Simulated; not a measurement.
The numbers below are computed, except where a source is named.
Question: Code: a radial shooting solver on a logarithmic mesh with Libxc functionals. Model: scalar-relativistic Kohn-Sham, exchange-only LDA, spin-polarised, spherical densities, finite nucleus; open shells are filled with parallel spins first (spin-orbit coupling, left out, can overturn this in heavy ions); Fermi nuclear charge, rms radius of each element as measured or else 0.836 A^(1/3) + 0.57 fm. Response by self-consistent Sternheimer equations with the Hartree and adiabatic exchange-only LDA kernel, the relativistic mass of each level held fixed and spin-orbit coupling left out. For heavy and open-shell atoms this level of theory can miss by tens of per cent. Rank Am, Pr3+, Bk, At+ (NIST ground configurations) by static dipole polarisability, largest first.

Answer: Am 157.2, Bk 140.1, At+ 25.55, Pr3+ 7.481 bohr^3.

Cost: 4 timed runs behind this took 1.4 to 2.4 s of wall time each, on one thread (processor not recorded).
